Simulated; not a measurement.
Ds4+, configuration [Rn] 5f13 6d7 (not the ground configuration). Calculated with a radial shooting solver on a logarithmic mesh with Libxc functionals: non-relativistic Kohn-Sham, PBE, spin-polarised, spherical densities, point nucleus; open shells are filled with parallel spins first (spin-orbit coupling, left out, can overturn this in heavy ions); relativity is left out, which matters for an element this heavy.

Radial electron density D(r) = 4 pi r^2 rho(r):

r (bohr)  D(r) (e/bohr)   spin D(r)
0.001291          15.23  -0.0000468
0.001491          19.44  -0.0000597
0.001735          24.97  -0.0000767
0.002004          31.39  -0.0000964
0.002333          39.58   -0.000122
0.002694          48.77   -0.000150
0.003137          60.00   -0.000184
0.003622          71.96   -0.000221
0.004217          85.68   -0.000264
0.00487           99.18   -0.000307
0.00567           113.1   -0.000352
0.006548          125.1   -0.000392
0.007623          135.3   -0.000427
0.008803          141.5   -0.000446
0.01025           144.0   -0.000435
0.01184           142.7   -0.000363
0.01378           139.0   -0.000137
0.01591           135.7    0.000387
0.01853           135.8     0.00163
0.02139           142.3     0.00411
0.02491           156.8     0.00926
0.02876           176.0      0.0182
0.03349           196.4      0.0342
0.03867           209.2      0.0577
0.04502           210.8      0.0926
0.05199           202.1       0.134
0.06053           190.4       0.179
0.0699            187.2       0.216
0.08138           196.7       0.242
0.09398           210.4       0.261
0.1094            213.8       0.303
0.1264            198.0       0.401
0.1471            171.4       0.580
0.1699            156.8       0.759
0.1978            162.0       0.812
0.2284            170.3       0.616
0.2659            157.0       0.227
0.3071            120.3    -0.00597
0.3575            81.31       0.263
0.4129            66.39        1.03
0.4806            70.72        1.90
0.5551            73.64        2.23
0.6462            63.00        1.93
0.7463            45.60        1.49
0.8688            30.79        1.42
1.003             23.53        1.86
1.168             19.64        2.50
1.349             15.94        2.77
1.57              11.18        2.49
1.814             6.843        1.83
2.111             3.441        1.06
2.438             1.521       0.515
2.839            0.5327       0.190
3.278            0.1601      0.0579
3.817           0.03424      0.0122
4.408          0.005809     0.00197
5.131         0.0006062    0.000189

D(r) has 5 maxima, at r = 0.0104, 0.0426, 0.104, 0.230, 0.538 bohr, and minima at 0.0171, 0.0677, 0.175, 0.423 bohr, inside which lie 1.87, 11.37, 31.74, 61.99 electrons.

The calculation behind this needed 0.29 s (wall time) on one thread (processor not recorded).
